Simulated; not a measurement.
Consider the ligand exchange at the Si–F bond: `C[SiH](F)Br` + `BO` → `BO[SiH](C)Br` + H–F.

Gas-phase electronic energies from the program, PBE0-D4/def2-TZVP geometries. CBS: MP2 limit from def2 TZ/QZ plus the TZ coupled-cluster correction, frozen cores. This one scheme is used for every species. DFT in def2-TZVPP. B3LYP here is the variant with VWN-RPA as its local correlation; programs differ in this. For Br outer-core shells are correlated without core-valence functions, which leaves a few kJ/mol of doubt a bond. Scalar relativity is left out up to krypton. One conformer a species, not always the lowest.

`C[SiH](F)Br`:

Cartesian coordinates in Å:
```
C -0.554 0.858 0.002
Si 0.392 -0.719 0.139
F -0.598 -1.953 -0.063
Br 1.934 -0.830 -1.443
H -1.333 0.897 0.768
H 0.112 1.712 0.139
H -1.025 0.940 -0.980
H 1.071 -0.905 1.438
```

`BO`:

```xyz
5

B     0.411    0.023   -0.086
O    -0.691   -0.399    0.564
H     1.458   -0.424    0.281
H     0.326    0.811   -0.989
H    -1.504   -0.011    0.231
```

`BO[SiH](C)Br`:

Z-matrix (Å, degrees):
```
Si
O 1 1.644
Br 1 2.223 2 110.5
C 1 1.846 2 109.0 3 -120.6
H 1 1.478 2 107.2 3 116.3
B 2 1.348 1 139.7 3 -2.6
H 4 1.092 1 110.4 2 -177.7
H 4 1.093 1 110.0 2 -57.8
H 4 1.092 1 110.7 2 62.2
H 6 1.199 2 117.4 1 -179.6
H 6 1.200 2 120.3 1 0.5
```

H–F:

Cartesian coordinates in Å:
```
F 0.375 -0.102 0.246
H -0.375 0.102 -0.246
```

(1) Is it downhill or uphill in electronic energy at CCSD(T)/CBS, and by how much? (Best estimate.)

(2) What do these levels give: r2SCAN-D4, ωB97M-V, B2PLYP, PBE, PBE0, B3LYP, HF/def2-TZVPP, CCSD/def2-TZVPP, CCSD(T)/def2-TZVPP, HF/def2-QZVPP, MP2/def2-QZVPP, MP2/CBS(def2)? (An estimate is asked.)

Largest T1 diagnostic among the species: 0.014.

Answers

(1) The program gave: Uphill: ΔE = +43.2 kJ/mol.

(2) The program gave: r2SCAN-D4 51.7, ωB97M-V 49.7, B2PLYP 51.7, PBE 55.5, PBE0 51.7, B3LYP 56.4, HF/def2-TZVPP 52.3, CCSD/def2-TZVPP 46.1, CCSD(T)/def2-TZVPP 45.1, HF/def2-QZVPP 52.6, MP2/def2-QZVPP 41.5, MP2/CBS(def2) 40.6 kJ/mol.

From PBE to PBE0 (25 % exact exchange), in def2-TZVPP and without D4, ΔE moves by −3.8 kJ/mol. In def2-TZVPP, CCSD(T) changes the Hartree–Fock value by −7.2 kJ/mol (the triples alone add −1.0 kJ/mol) and MP2 changes it by −9.8 kJ/mol. The D4 term adds −9.3 kJ/mol with B3LYP and −5.3 kJ/mol with PBE0; it sums over pairs of atoms, weighted by their polarisabilities, and B3LYP, whose exchange is more repulsive, gets the larger term.

Wall times of runs on species here (2 to 11 atoms): PBE0-D4/def2-TZVPP single point (4 runs), 0.15 to 3 s each on 2 to 4 threads; B97M-V/def2-TZVPP single point (3 runs), 0.45 to 5.5 s each on 2 to 4 threads; wB97M-V/def2-TZVPP single point (4 runs), 0.55 to 10 s each on 2 to 4 threads; PBE0-D4/def2-TZVP vibrational analysis (3 runs), 1.2 s to 1.7 min each on 2 to 4 threads; MP2/def2-QZVPP single point (2 runs), 14 to 23 s each on 4 threads; CCSD(T)/def2-TZVPP single point (4 runs), 0.25 s to 3 min each on 2 to 4 threads. They ran on Intel Xeon Platinum 8259CL or Intel Xeon Platinum 8488C (where recorded). Some hosts were shared with other jobs. The program was a development build.
